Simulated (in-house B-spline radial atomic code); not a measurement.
# B97-1 excitations of Lv4+

Method: B97-1. Computed with a B-spline radial code for spherical atoms: linear response of the closed shell [Rn] 5f14 6d10 7s2 with the functional's adiabatic kernel; scalar-relativistic (spin-free one-electron X2C), finite nucleus, no spin-orbit coupling, no double excitations, S, P, D and F terms only; shells from n = 5 respond. Only terms of natural parity with L up to 3 were computed.

The configuration is carried over from the isoelectronic series.

Spin-orbit coupling is strong here, so these LS terms don't match observed levels.

Command:
```bash
python run_td.py task.json out
```
Settings (radii: box in bohr, nucleus in fm):
```
Z                        116
electrons                112
configuration            [Rn] 5f14 6d10 7s2
hamiltonian              x2c
method                   b97_1
box_radius               19.1
rms_radius               6.12259
intervals                70
```

Time taken, with all properties: 2.6 s on 1 thread of Intel(R) Xeon(R) 6975P-C (Granite Rapids), with other jobs on the host.

The lowest states, in the order of their Tamm-Dancoff energies; the method's threshold (minus the highest occupied level) is 57.78 eV. Labels give the largest channel, * marks a mixed state, and oscillator strengths are full-response dipole values. Semilocal kernels can invert the small singlet-triplet splittings of Rydberg terms. Energies in eV:

```csv
state,full response,Tamm-Dancoff,oscillator strength
7s → 7p 3P,19.185,19.241,-
7s → 7p 1P,?,?,?
6d → 7p 3P,?,?,-
6d → 7p 3F,26.282,26.319,-
6d → 7p 1F,26.804,26.809,-
6d → 7p 1P,28.004,28.186,1.68
7s → 8s 3S,33.00,33.01,-
7s → 8s 1S,33.58,33.61,-
7s → 7d 3D,34.84,34.85,-
7s → 7d 1D,34.93,34.94,-
```

Where does 7s → 7p 1P lie?

At 21.099 eV in full response, 21.330 eV in Tamm-Dancoff, oscillator strength 1.3.

Where does 6d → 7p 3P lie?

At 26.103 eV in full response, 26.143 eV in Tamm-Dancoff.

How large is the singlet-triplet splitting of 7s → 7p (P terms) in Tamm-Dancoff?

2.09 eV, from the unrounded values.

What polarisabilities and dispersion coefficient does the method give?

Dipole 7.291 bohr³, quadrupole 15.57 bohr⁵, C6 56.19 hartree·bohr⁶ for two such species.
